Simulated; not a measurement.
A made-up structure of C2H4NSi (charge +1), singlet:

C1  (0.417, -2.239, 0.310)
Si2  (0.613, 0.733, -0.149)
C3  (0.503, -1.112, 0.135)
N4  (-0.941, 1.414, -0.152)
H5  (-1.775, 0.844, -0.012)
H6  (-1.097, 2.412, -0.293)
H7  (2.007, 1.154, -0.303)
H8  (0.332, -3.283, 0.472)
(Å)

It is relaxed with PBE-D4/def2-SVP and then PBE0-D4/def2-TZVP. Atoms count as bonded within 1.22 times the sum of their covalent radii (H–H: 0.88 Å). The end point is not checked to be a true minimum.

Task: Does its bonding change? (A judgement: the text doesn't fix the answer.)

Result: The calculation gives: No: no bond forms or breaks.

Where it ends: The first stage lowers the energy by 0.84 eV in 7 steps. It ends as C₂H₄NSi ([CH][C][SiH][NH2]), total charge +1:
C1  (0.459, -2.347, 0.323)
Si2  (0.506, 0.575, -0.119)
C3  (0.436, -1.152, 0.145)
N4  (-0.880, 1.450, -0.161)
H5  (-1.802, 1.050, -0.042)
H6  (-0.898, 2.451, -0.311)
H7  (1.762, 1.302, -0.309)
H8  (0.475, -3.407, 0.482)
(Å)

Labels in which every atom is bracketed show which atoms are joined, not bond orders.

For scale, one of the runs: PBE0-D4/def2-TZVP relaxation, 154 basis functions, launched by `dft run in.yaml --threads 2 --pin off --events-out ev --progress --plain --max-ram 4352MiB`. Hardware: 2 CPU threads of an Intel Xeon Platinum 8259CL, shared host. Wall time about 37 s.
